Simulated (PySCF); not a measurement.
## Dipole moment and polarisability of Ga(THF)2H3

Species: Ga(THF)2H3, C8H19GaO2.
Geometry (PBE0-D3(BJ)/def2-SVP, Å), atoms numbered from 1 in this order:
```xyz
30
C8H19GaO2 angstrom
Ga    -0.1981    0.3468   -0.0029
O      0.1270    0.5327    2.2629
C      0.7531   -0.5835    2.8823
C     -0.3575   -1.3541    3.6168
C     -1.6031   -0.4717    3.4399
C     -1.0103    0.8708    3.0409
H      1.5263   -0.2196    3.5813
H      1.2499   -1.1613    2.0905
H     -0.5098   -2.3555    3.1912
H     -0.1019   -1.4843    4.6789
H     -2.2304   -0.8515    2.6206
H     -2.2211   -0.4097    4.3467
H     -1.6642    1.4971    2.4194
H     -0.6902    1.4564    3.9238
O     -0.5307    0.1906   -2.2691
C      0.0553   -0.9445   -2.8925
C      1.3137   -0.4414   -3.6223
C      1.2705    1.0823   -3.4293
C     -0.1773    1.3310   -3.0362
H     -0.6731   -1.3841   -3.5959
H      0.2612   -1.6821   -2.1042
H      2.2310   -0.8743   -3.2005
H      1.2791   -0.7148   -4.6872
H      1.9296    1.3844   -2.6026
H      1.5684    1.6415   -4.3277
H     -0.3384    2.2174   -2.4081
H     -0.8375    1.3972   -3.9221
H      1.3733    0.2603   -0.2187
H     -0.9510    1.7381    0.0038
H     -0.9875   -1.0154    0.2071
```

Level: B3LYP/def2-SVPD (PySCF), static field, nuclei fixed, core orbitals frozen in the response. The polarisability tensor in these axes (au):

```
x   126.07  -2.50  -8.78
y    -2.50 129.44  -4.72
z    -8.78  -4.72 152.29
```

Task: Diagonalise the tensor; give its mean and Δα, where Δα² is half the sum of the squared differences of the eigenvalues.

Result: Principal values 121.51, 130.77 and 155.52 au; mean 135.93 au = 20.14 Å³ = 22.41 × 10⁻⁴⁰ C²·m²/J; Δα = 30.45 au (22 % of the mean).

Task: What is the dipole moment, and where does it point?

Result: (0.44, -0.79, 0.01) D, 0.90 D in size, pointing from the negative to the positive side. Measured along this direction, the outermost atoms are H26 and H13 at the negative end and H22 and H9 at the positive end.

Task: Give the eigenvalues of the traceless quadrupole moment Θ = ½Σq(3rr − r²1), origin at the centre of nuclear charge.

Result: -14.83, -8.80, 23.63 D·Å. The values depend on the origin, since the dipole doesn't vanish. The electronic extent ⟨r²⟩ about the same centre is 3572 bohr², a root-mean-square distance of 2.96 Å for the 114 electrons.

Task: Estimate the molar refractivity from the static electronic polarisability.

Result: Lorentz–Lorenz: R = (4π/3)N_A α = 2.5225 cm³/(mol·Å³) × 20.14 Å³ = 50.8 cm³/mol, in the limit of long wavelengths.

Task: Refractivity n − 1 of an ideal gas of it at 350 K and 1 atm, from the electronic α?

Result: N = p/kT = 2.0968 × 10¹⁹ cm⁻³, so n − 1 = 2π × N × 20.14 × 10⁻²⁴ cm³ = 2654 × 10⁻⁶ at long wavelengths, for an ideal gas.

Task: In a dilute gas of rigid molecules at 250 K, how does the orientational term μ²/3kT compare with the electronic polarisability?

Result: In Gaussian units μ²/3kT = 7.85 Å³ against 20.14 Å³, a ratio of 0.39; the Debye molar polarisation (4π/3)N_A(α + μ²/3kT) is 70.6 cm³/mol, leaving out the vibrational part.

One conformer (not necessarily the lowest) at the PBE0-D3(BJ)/def2-SVP geometry, without solvent, vibrations or thermal averaging. The calculation is non-relativistic, for gallium too.

Run time: the TDDFT B3LYP/def2-SVPD run behind this (30 atoms in its input) took 95 s (wall time) on 2 threads of AMD EPYC 9R45, with a peak memory of 3.2 GiB. The host was shared with other jobs, which can slow a run.
